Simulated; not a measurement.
Basis sets compared for Al₁₁Sb₁₀F₃. Charge 0, multiplicity 1. Geometry r2SCAN-D4/def2-SVP. The program on 4 threads of AMD EPYC 7R13 on a shared host and a share (37 GiB) of an NVIDIA H100 80GB HBM3; times are rough, and most runs start from earlier orbitals.

Cartesian coordinates in Å:
```
Al -0.2753 -0.1154 4.6300
Al 0.7405 -2.0932 2.9990
Al -2.5727 -1.3921 0.7926
Al -0.1050 0.8873 1.8967
Al 0.6267 0.3277 -0.7191
Al 0.4042 3.0206 -0.1204
Al 2.8883 0.1822 -2.3355
Al 1.5686 -1.9441 -2.0931
Al -1.5625 -1.7803 -1.9796
Al 0.2058 0.3151 -3.5311
Al 1.9483 3.0087 -2.4972
F 1.7019 -3.4446 3.2752
F -3.1489 -2.8795 1.3535
F -0.1968 2.7487 1.5833
Sb 1.9754 0.3512 3.4602
Sb -1.7030 -2.2057 4.2978
Sb -2.5367 0.2905 2.9125
Sb 0.1408 -2.1504 0.2640
Sb -3.6791 -0.4770 -1.4107
Sb 2.8810 1.8205 -0.1593
Sb -1.5734 1.6520 -1.9275
Sb 0.0596 4.7103 -1.9811
Sb 2.3647 1.4651 -4.6082
Sb -0.1522 -2.2977 -4.1022
```

In the def2 sets Sb takes a core potential; there is no spin–orbit coupling. Single mean-field runs in def2-SVP, def2-TZVP are fitted with def2-universal-jkfit. The restricted singlet is unstable towards broken spin symmetry in Hartree–Fock (as tested in another run); at PBE-D4/def2-SVP, PBE-D4/def2-TZVP, PBE0-D4/def2-SVP, PBE0-D4/def2-TZVP this wasn't settled. Another isomer (singlet) lies 0.68 eV lower at PBE0-D4/def2-TZVP; other spin states weren't run for this one.

Binding counts from free atoms (Al doublet, F doublet, Sb quartet) in the same basis, without a counterpoise term.

```json
{"level": "PBE-D4/def2-SVP", "functions": "500", "energy (Eh)": "-5367.0882", "HOMO (eV)": "-4.84", "LUMO (eV)": "-3.99", "binding per atom (eV)": "3.28", "wall time": "4.7 s"}
{"level": "PBE0-D4/def2-SVP", "functions": "500", "energy (Eh)": "-5367.4195", "HOMO (eV)": "-5.45", "LUMO (eV)": "-3.66", "binding per atom (eV)": "3.15", "wall time": "6.5 s"}
```

Estimate the rows for PBE-D4/def2-TZVP (with forces), PBE0-D4/def2-TZVP.


```json
{"level": "PBE-D4/def2-TZVP (with forces)", "functions": "1000", "energy (Eh)": "-5368.4656", "HOMO (eV)": "-4.81", "LUMO (eV)": "-3.96", "binding per atom (eV)": "3.27", "wall time": "9 s"}
{"level": "PBE0-D4/def2-TZVP", "functions": "1000", "energy (Eh)": "-5368.7792", "HOMO (eV)": "-5.39", "LUMO (eV)": "-3.59", "binding per atom (eV)": "3.16", "wall time": "8 s"}
```
